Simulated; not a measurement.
The gradient vanishes at this geometry of [SiH5]−.

```xyz
6

Si     0.0000     0.0000    -0.0398
H      0.0000     0.0000     1.4719
H      1.5445     0.0000    -0.3580
H      0.0000     1.5445    -0.3580
H     -1.5445     0.0000    -0.3580
H      0.0000    -1.5445    -0.3580
```
Charge -1, spin multiplicity 1.

Minimum or saddle, according to frozen-core CCSD(T)/def2-TZVPD, restricted?

First-order saddle, 403i cm⁻¹. Modes (cm⁻¹): 403i, 905, 905, 965, 1103, 1103 (the lowest ones). The lowest imaginary mode moves mainly H4, H3, H6, H5. Stepping along it and relaxing lowers the energy by 2.40 kcal/mol: the bonds are kept, in a shape that is trigonal bipyramidal (that point against this one: H–Si 1.53/1.62 against 1.51/1.58 Å; sorted bond angles differing by up to 37°), and the point group is then D3h (minimum).
